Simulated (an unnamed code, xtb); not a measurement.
One start relaxed at several levels (xtb for GFN2-xTB, else the unnamed code in def2-TZVP; the unnamed code runs unrestricted): Ga(Me)2 (intended: SMILES [CH3][Ga][CH3]), torsions set: C2-Ga1-C6-H7 = 0 deg, C6-Ga1-C2-H3 = 60 deg.

```xyz
9

Ga     0.3362     1.0654     0.0780
C     -0.6201     0.3177    -1.7117
H     -1.6238    -0.0597    -1.5047
H     -0.0404    -0.4813    -2.1745
H     -0.6977     1.1473    -2.4188
C      0.6330    -0.3108     1.7173
H      0.2394    -1.2911     1.4338
H      0.0868     0.0380     2.5980
H      1.6869    -0.4255     1.9825
```
Charge 0, spin multiplicity 2.

Saddle points are followed down their imaginary modes. Bonds are judged by distance (1.2 times the sum of covalent radii, 1.32 for bridging hydrogen, 1.5 where pieces are held stiffly; atoms across a flat four-ring of two O, N, S or halogen bridges, and doubly bridged s-block atoms, are not joined).

The multiplicity alone is fixed; the levels may sit in different spatial states.

```json
[
 {"level": "GFN2-xTB", "first stationary point": "probably a shallow saddle point (42i cm⁻¹; another run reaches a lower structure with the same bonds)", "lowering from it (kcal/mol)": "0.1", "final structure": "same bonds", "point group": "C1", "C–Ga bonds (Å)": "2.159", "C–H bonds (Å)": "1.091 to 1.092", "lowest mode (cm⁻¹)": "33", "rough cost (core-s, shared machine)": "-"},
 {"level": "PBE", "first stationary point": "minimum", "lowering from it (kcal/mol)": "0.0", "final structure": "same bonds", "point group": "C1", "C–Ga bonds (Å)": "2.019", "C–H bonds (Å)": "1.096 to 1.102", "lowest mode (cm⁻¹)": "35", "rough cost (core-s, shared machine)": "300"},
 {"level": "PBE0", "first stationary point": "___", "lowering from it (kcal/mol)": "___", "final structure": "same bonds", "point group": "___", "C–Ga bonds (Å)": "___", "C–H bonds (Å)": "___", "lowest mode (cm⁻¹)": "30", "rough cost (core-s, shared machine)": "900"}
]
```

Task: Estimate the withheld PBE0 entries.

Result: 
- PBE0, first stationary point: first-order saddle, 47i cm⁻¹
- PBE0, point group: Cs
- PBE0, C–Ga bonds (Å): 1.999
- PBE0, C–H bonds (Å): 1.089 to 1.095
- PBE0, lowering from it (kcal/mol): 0.1

GFN2-xTB: This xTB method has no spin polarisation; the multiplicity only sets the occupations.
PBE, PBE0: At the end point <S²> = 0.75.
